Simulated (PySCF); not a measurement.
Highest harmonic wavenumber (cm⁻¹) of eight silicon and germanium compounds: PBE-D3(BJ) beside B3LYP-D3(BJ), computed with PySCF for isolated molecules in the bases named; differences from unrounded values. The eight are the first of their class met in an unordered collection, after screening for sound electronic states; none was chosen by its value. Each level has its own optimised geometry.

```tsv
molecule	basis	B3LYP-D3(BJ)	PBE-D3(BJ)	difference
silyloxysilylformaldehyde (CH6O2Si2), SMILES O([SiH2]C=O)[SiH3]	def2-SVP	2802	2715	-87
Si(F)(Cl)2(OMe) (CH3Cl2FOSi), SMILES [Si](F)(Cl)(Cl)OC	def2-SVP	3136	3070	-66
C₃H₇FSi₂, SMILES C#C[SiH2][C@H](F)[SiH3]	def2-SVP	3455	3389	-66
C2H4ClFOSi, SMILES O=C(C)[Si@H](Cl)F	def2-SVP	3149	3096	-54
chloro(chlorosilyloxy)silane (Cl₂H₄OSi₂), SMILES Cl[SiH2]O[SiH2]Cl	def2-SVP	2286	2222	-64
C2H9FOSi2, SMILES OCC[SiH2][SiH2]F	def2-SVP	3832	3720	-112
C4H8OSi, SMILES C=C([SiH3])CC=O	def2-SVP	3210	3148	-62
C4H5ClSi, SMILES C#C[Si@H](Cl)C=C	def2-SVP	3455	3389	-66
```

PBE-D3(BJ) lies below B3LYP-D3(BJ) in 8 and above it in 0 of the eight; the mean signed difference is -72 and the largest -112 cm⁻¹.
